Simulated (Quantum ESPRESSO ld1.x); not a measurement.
Species: Bk5+. Configuration: [Rn] 5f6.

All-electron calculation, Dirac Kohn-Sham, relativistic LDA (MacDonald-Vosko exchange, VWN5 correlation), spin-unpolarised, spherical densities, point nucleus; open shells fill j = l - 1/2 first. Program: ld1.x of Quantum ESPRESSO 7.5.

Energy parts (hartree):
part                     energy
total                 -32125.50
kinetic                40530.44
electron-nucleus      -83911.10
Hartree                11682.19
exchange-correlation    -427.03

Orbitals (lengths in bohr, moments of r in powers of bohr; <r^-3> diverges for s and p1/2):
orbital  occ.  eigenvalue (hartree)  <r^-3>   <1/r>       <r^4>      <r>  small-component weight
1s1/2       2              -4814.07       -   135.3   1.491e-07  0.01264                1.44e-01
2s1/2       2              -920.213       -   34.59  0.00001967  0.05220                3.42e-02
2p1/2       2              -888.663       -   34.39  0.00001110  0.04199                3.43e-02
2p3/2       4              -707.904   42410   24.15  0.00002287  0.05287                2.84e-02
3s1/2       2              -238.133       -   12.50   0.0006973   0.1362                1.18e-02
3p1/2       2              -223.871       -   12.37   0.0005861   0.1276                1.18e-02
3p3/2       4              -181.574   10770   9.648   0.0009912   0.1471                1.00e-02
3d3/2       4              -159.651    1934   9.561   0.0006165   0.1263                9.95e-03
3d5/2       6              -151.293    1443   9.042   0.0007144   0.1320                9.52e-03
4s1/2       2              -64.2469       -   5.366     0.01376   0.2944                4.40e-03
4p1/2       2              -57.7323       -   5.246     0.01383   0.2919                4.29e-03
4p3/2       4              -46.3894    2930   4.307     0.02215   0.3297                3.61e-03
4d3/2       4              -36.2067   499.9   4.138     0.02242   0.3239                3.40e-03
4d5/2       6              -34.1507   362.1   3.954     0.02544   0.3349                3.24e-03
4f5/2       6              -20.6709   92.70   3.711     0.02461   0.3191                2.91e-03
4f7/2       8              -20.1086   86.14   3.643     0.02614   0.3244                2.84e-03
5s1/2       2              -16.4190       -   2.427      0.2296   0.6020                1.50e-03
5p1/2       2              -13.7818       -   2.312      0.2683   0.6220                1.40e-03
5p3/2       4              -10.8943   743.2   1.957      0.4327   0.7011                1.15e-03
5d3/2       4              -7.05056   108.2   1.745      0.6703   0.7688                9.47e-04
5d5/2       6              -6.61379   77.16   1.673      0.7690   0.7955                8.93e-04
5f5/2       6              -2.39896   11.34   1.225       3.193    1.066                5.09e-04
5f7/2       0              -2.33305   10.35   1.198       3.471    1.088                4.90e-04
6s1/2       2              -4.14402       -   1.053       4.705    1.283                3.96e-04
6p1/2       2              -3.31463       -  0.9530       6.814    1.399                3.32e-04
6p3/2       4              -2.76946   137.3  0.8144       11.33    1.593                2.60e-04

The highest occupied level is 5f5/2 at -65.279 eV. For comparison, the ionisation energy in NIST's Atomic Spectra Database is 70 eV (theoretical). In exact Kohn-Sham theory the highest level is minus the ionisation energy, but local and semilocal functionals leave it too shallow, through self-interaction and a potential that decays too fast; potentials with the right tail come closer. Summed over all electrons, <r^2> = 42.49 bohr^2, which gives a Langevin (diamagnetic) susceptibility term of -33.7 x 10^-6 cm^3/mol.

Beside tabulated values, note that spin-unpolarised runs miss the spin-polarisation part of the exchange energy of open shells.

Cost: the calculation behind this took 1 s on one thread (processor not recorded).
